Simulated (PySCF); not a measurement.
This PySCF input asks for the NMR shieldings of `CC[As](C)[SiH2]SC`, C4H13AsSSi; the geometry comes from GFN2-xTB.

```python
import basis_set_exchange as bse
import numpy as np
from pyscf import gto, dft
from pyscf.prop import nmr

atoms = """
C    -1.662012    2.346286   -0.171885
C    -1.941495    0.849304   -0.185558
As   -0.382658   -0.193734   -0.838877
C    -1.100160   -1.990535   -0.431060
Si    0.858026    0.001757    1.130453
S     2.555994   -1.327785    1.080503
C     3.273721   -0.797836   -0.503153
H    -1.372894    2.685758   -1.167231
H    -0.850601    2.580304    0.517143
H    -2.544199    2.905930    0.137314
H    -2.227396    0.508966    0.813650
H    -2.786188    0.645436   -0.851331
H    -0.293985   -2.724029   -0.420433
H    -1.817575   -2.288904   -1.196585
H    -1.598675   -2.005995    0.537543
H     0.206630   -0.416152    2.374536
H     1.420443    1.342360    1.356852
H     3.649194    0.217322   -0.408911
H     4.091184   -1.474712   -0.727490
H     2.517498   -0.853060   -1.287416
"""
names = dict.fromkeys(["C", "As", "Si", "S", "H"], "pcSseg-1")
basis = {el: gto.basis.parse(bse.get_basis(n, elements=[el], fmt="nwchem")) for el, n in names.items()}
mol = gto.M(atom=atoms, basis=basis, charge=0, verbose=0)
mf = dft.RKS(mol, xc="PBE0")
mf.grids.level = 2
mf.grids.alignment = dft.numint.BLKSIZE   # the property module wants whole blocks of grid points
mf.conv_tol = 1e-9
mf.kernel()

calc = nmr.RKS(mf)   # GIAO
C = mf.mo_coeff
Co = C[:, mf.mo_occ > 0]
resp = mf.gen_response(singlet=True, hermi=2)
def vind(x):   # induced exchange potential for any number of trial vectors
    d = np.einsum("pi,xij,qj->xpq", C, 2 * x.reshape(-1, C.shape[1], Co.shape[1]), Co, optimize=True)
    return np.einsum("xpq,pi,qj->xij", resp(d - d.transpose(0, 2, 1)), C, Co, optimize=True).ravel()
mo1, _ = nmr.rhf.solve_mo1(calc, with_cphf=vind)
sigma = calc.kernel(mo1)
for i, s in enumerate(sigma):   # ppm
    w = np.linalg.eigvalsh((s + s.T) / 2)
    print("%2d %-2s iso %8.1f  s11 %8.1f  s22 %8.1f  s33 %8.1f" % (i, mol.atom_pure_symbol(i), w.mean(), *w))
```

Task: Give the expected output.

Result: 
```
 0 C  iso    171.5  s11    161.4  s22    166.0  s33    187.2
 1 C  iso    163.3  s11    140.4  s22    168.3  s33    181.1
 2 As iso   1639.9  s11   1453.6  s22   1621.6  s33   1844.5
 3 C  iso    178.3  s11    165.9  s22    176.6  s33    192.5
 4 Si iso    362.6  s11    290.0  s22    368.0  s33    429.9
 5 S  iso    727.1  s11    610.3  s22    655.4  s33    915.7
 6 C  iso    171.4  s11    162.4  s22    164.7  s33    187.1
 7 H  iso     30.5  s11     25.6  s22     28.9  s33     36.9
 8 H  iso     30.7  s11     24.6  s22     31.4  s33     36.1
 9 H  iso     30.2  s11     25.0  s22     26.8  s33     38.9
10 H  iso     29.9  s11     24.9  s22     29.1  s33     35.8
11 H  iso     29.9  s11     23.8  s22     28.8  s33     37.2
12 H  iso     30.4  s11     24.0  s22     28.9  s33     38.5
13 H  iso     30.5  s11     24.9  s22     27.1  s33     39.6
14 H  iso     30.7  s11     25.6  s22     28.2  s33     38.4
15 H  iso     27.0  s11     22.6  s22     25.9  s33     32.4
16 H  iso     26.4  s11     20.6  s22     26.5  s33     32.1
17 H  iso     29.7  s11     24.9  s22     26.7  s33     37.5
18 H  iso     29.7  s11     23.9  s22     26.5  s33     38.8
19 H  iso     29.4  s11     21.9  s22     31.3  s33     35.1
```

These numbers come from an equivalent density-fitted implementation of the same equations, which agrees with the script to about 0.01 ppm for H and up to a few tenths of a ppm for heavy atoms, so last digits may differ.

Relativistic effects, spin–orbit coupling among them, are left out; they matter for As and for the light atoms bonded to it.

Size and cost of the density-fitted run: 222 basis functions, 49 s wall time on 1 thread of an Arm Neoverse V2, shared host; peak memory 1.1 GiB.
